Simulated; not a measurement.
Reactions of `C[SiH2][Zn][F]`.

Isolated molecules relaxed with PBE0-D4/def2-TZVP; ΔE leaves out vibrations. CBS: MP2 limit from def2 TZ/QZ plus the TZ coupled-cluster correction, frozen cores. This one scheme is used for every species. Functionals use def2-TZVPP. Elements past krypton have def2 core potentials. For Sn outer-core shells are correlated without core-valence functions, which leaves a few kJ/mol of doubt a bond. Scalar relativity is left out up to krypton. One conformer a species, not always the lowest.

| reaction | MP2/CBS(def2) (kJ/mol) | r2SCAN-D4 (kJ/mol) | CCSD(T)/CBS(def2) (kJ/mol) |
| --- | --- | --- | --- |
| `C[SiH2][Zn][F]` + `C=CS` → `C=CS[SiH2]C` + `[F][ZnH]` | -39 | -32 | -33 |
| `C[SiH2][Zn][F]` + `[CH3][SnH2][CH2]Cl` → `C[SiH2][SnH2][CH3]` + `[F][Zn][CH2]Cl` | 4 | 5 | 6 |
| `C[SiH2][Zn][F]` + `CNBCl` → `CNB[SiH2]C` + `[F][Zn][Cl]` | 22 | 31 | 16 |
| `C[SiH2][Zn][F]` + HCl → `[F][Zn][Cl]` + `C[SiH3]` | -92 | -79 | -90 |
| `C[SiH2][Zn][F]` → `C[SiH]` + `[F][ZnH]` | 280 | 280 | 263 |
| `C[SiH2][Zn][F]` + `O[SiH3]` → `[F][Zn][O][SiH3]` + `C[SiH3]` | -20 | -5 | -17 |
| `C[SiH2][Zn][F]` + `NB(F)Cl` → `C[SiH2]B(N)F` + `[F][Zn][Cl]` | 20 | 30 | 14 |
| `C[SiH2][Zn][F]` → `[CH3][Zn][F]` + `[SiH2]` | 287 | 297 | 272 |
| `C[SiH2][Zn][F]` → `[F][Zn][CH2][SiH3]` | 25 | 37 | 31 |

Largest T1 diagnostic: 0.018, for `[F][ZnH]`.

Wall times of runs on species here (2 to 15 atoms): PBE0-D4/def2-TZVPP single point (20 runs), 0.2 to 3.6 s each on 2 to 4 threads, plus one NVIDIA H100 GPU for one of the runs; PBE0-D4/def2-TZVP vibrational analysis (17 runs), 0.9 s to 3.3 min each on 2 to 4 threads. They ran on various AMD EPYC, Arm Neoverse and Intel Xeon processors (where recorded). Some hosts and some GPUs were shared, so the times are rough. The program was a development build.
